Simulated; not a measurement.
Two isomers of CH5FO3Si: A = `O[Si](O)(O)CF`, B = `OC(O)(O)[SiH2]F`.

Computed with an electronic-structure code on PBE0-D4/def2-TZVP structures; ΔE is electronic, products minus reactants. CCSD(T)/CBS adds triple-zeta CCSD(T) − MP2 to the extrapolated MP2 energy (def2 sets, frozen cores). DFT in def2-TZVPP. B3LYP here is the variant with VWN-RPA as its local correlation; programs differ in this. One conformer a species, not always the lowest.

Problem. Which is lower in electronic energy at CCSD(T)/CBS, and by how much? (Estimate.)

Solution. The program gave: A, by 66.7 kcal/mol.

Problem. Give E(B) − E(A) in kcal/mol with CCSD(T)/def2-TZVPP, ωB97M-V, B3LYP-D4, PBE-D4, CCSD/def2-TZVPP, MP2/def2-TZVPP, HF/def2-TZVPP. (Best estimate.)

Solution. The program gave: CCSD(T)/def2-TZVPP 65.4, ωB97M-V 65.3, B3LYP-D4 65.3, PBE-D4 60.0, CCSD/def2-TZVPP 66.4, MP2/def2-TZVPP 67.6, HF/def2-TZVPP 68.8. None reverses the order clearly.

Largest T1 diagnostic: 0.012.

From PBE to PBE0 (25 % exact exchange), in def2-TZVPP and without D4, E(B) − E(A) moves by +2.9 kcal/mol. In def2-TZVPP, CCSD(T) changes the Hartree–Fock value by −3.4 kcal/mol (the triples alone add −1.1 kcal/mol) and MP2 changes it by −1.2 kcal/mol.

Wall-clock times of runs on species here (11 atoms): PBE-D4/def2-TZVPP single point (2 runs), 2.8 s each; CCSD(T)/def2-TZVPP single point (2 runs), 3.1 to 5.7 min each. They ran on 4 threads of Arm Neoverse V1 or Intel Xeon Platinum 8259CL. The hosts were shared with other jobs. The program was a development build.
